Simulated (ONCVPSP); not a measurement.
# Pseudopotential generation for Bi: ONCV, PBEsol, scalar-relativistic.

Bi, optimised norm-conserving Vanderbilt (ONCV), made with ONCVPSP 4.0.1 (PBEsol, scalar-relativistic). Core [Xe] 4f14 5d10, reference 6s2 6p2 (charge +1). Waves: 6s: rc 1.95 bohr, ncon 3, nbas 6, qcut 4.1 1/bohr, 2 projectors, debl 1.8 Ha; 6p: rc 1.85 bohr, ncon 5, nbas 8, qcut 3.5 1/bohr, 2 projectors, debl 1.2 Ha. Local part: polynomial inside 1.40 bohr (lpopt 1, dvloc0 0 Ha). Core correction: Teter function, fcfact 5.5, rcfact 1.3.

All-electron outer shells of the reference configuration (PBEsol, scalar-relativistic, ld1.x):

```csv
shell,level (eV),outermost node (bohr),outermost maximum (bohr)
5p,-103.99,0.48,0.86
5d,-35.19,0.51,1.03
6s,-22.19,0.98,1.86
6p,-11.48,1.14,2.35
```

Question: Does the generator finish with these settings?

Answer: No. ONCVPSP 4.0.1 stopped with "ERROR pspot: first pseudo wave function has node, program will stop": the optimised pseudo-wave of the first projector has a node, so the radial equation cannot be inverted for a potential. It happened in the s channel.

Time and hardware: the ONCVPSP run behind this lasted 0.36 s of wall time on one thread (processor not recorded).
